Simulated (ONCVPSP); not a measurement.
## Np: from the effect back to the setting (ONCV)

Base potential:

- Element: Np
- Generator: ONCVPSP 4.0.1
- Type: optimised norm-conserving Vanderbilt (ONCV)
- Functional: PBE
- Relativity: scalar-relativistic
- Frozen core: [Xe] 4f14 5d10
- Valence charge: 15
- Reference configuration: 5f4 6s2 6p6 6d1 7s1.75 7p0.25
- Partial waves: 6s+7s: rc 2.35 bohr, ncon 3, nbas 8, qcut 6.5 1/bohr, 2 projectors; 6p+7p: rc 2.90 bohr, ncon 3, nbas 6, qcut 4.7 1/bohr, 2 projectors; 6d: rc 4.00 bohr, ncon 4, nbas 9, qcut 4.7 1/bohr, 2 projectors, debl 1.6 Ha; 5f: rc 1.95 bohr, ncon 4, nbas 9, qcut 7.5 1/bohr, 2 projectors, debl 2.6 Ha
- Local potential: polynomial inside 1.25 bohr (lpopt 5, dvloc0 0 Ha)
- Core correction: Teter function, fcfact 2.75, rcfact 1.5

Cutoffs, loose and tight: the cutoffs (Ha) at which the residual kinetic energy of the hardest occupied pseudo-wave falls to 1 and 0.1 mHa per electron. They do not see the model core or the augmentation charge, which bear on the density cutoff. Test errors are all-electron minus pseudo excitation energies from the reference, over the configurations 5f4 6s2 6p6 6d1 7s2 7p0; 5f4 6s2 6p6 6d1 7s1 7p0; 5f4 6s2 6p6 6d1 7s0 7p0; 5f5 6s2 6p6 6d0 7s2 7p0; variants that change the core or the reference have their own tests. The largest error is taken over the tests solved by every variant that gives reliable tests at all, those not shown here included: 5f4 6s2 6p6 6d1 7s0 7p0; 5f4 6s2 6p6 6d1 7s1 7p0; 5f4 6s2 6p6 6d1 7s2 7p0.

Only the scale of all radii but the core radius (base = 1) is moved (2 further runs of the sweep failed or gave no value and are left out):

```csv
scale of all radii but the core radius (base = 1),"cutoff, loose","cutoff, tight",bound ghosts,largest test error (meV)
0.94,28 Ha,92 Ha,"s, p",-11
1.11,24 Ha,26 Ha,s,-14
1.22,22 Ha,25 Ha,s,-21
1.32,21 Ha,23 Ha,none,-22
```

Problem. One more run gave cutoff, loose: 25 Ha; cutoff, tight: 28 Ha; bound ghosts: s; largest test error (meV): -12. Which value of the scale of all radii but the core radius (base = 1) was used?

Solution. 1.06. The tight cutoff moves one way along this sweep, from 92 Ha at 0.94 to 23 Ha at 1.32, which places the run between 0.94 and 1.11.

Cost: 6 timed runs behind this took 5.9 to 6.7 s of wall time each (median 6.3 s), on one thread (processor not recorded).
